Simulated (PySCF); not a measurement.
**How the electrostatic solvation energy scales with the dielectric constant**

System: CH5OSb (SMILES C[O][SbH2]), singlet, geometry from GFN2-xTB (core potentials on Sb). Level: PySCF with PBE0/def2-SVP. Sums are taken with unrounded values, so a last digit can differ.

IEF-PCM at a fixed geometry gives E(solvent) - E(gas) = -2.63 kcal/mol in dimethylsulfoxide (ε = 46.826). Other solvents: 2-propanol (ε = 19.264), tetrahydrofuran (ε = 7.4257).

Question: Estimate the other solvents by scaling with f(ε) = (ε - 1)/(2ε + 1) (Onsager, for a dipole).

Answer: f = 0.4842 for dimethylsulfoxide; each estimate is -2.63 × f(ε)/0.4842.
| solvent | f(ε) | estimate (kcal/mol) | IEF-PCM run (kcal/mol) |
|---|---|---|---|
| 2-propanol | 0.4621 | -2.51 | -2.49 |
| tetrahydrofuran | 0.4054 | -2.20 | -2.15 |
The scaling leaves out higher multipoles, the cavity's shape and the solute's polarisation. Cavity and dispersion terms are in neither column.
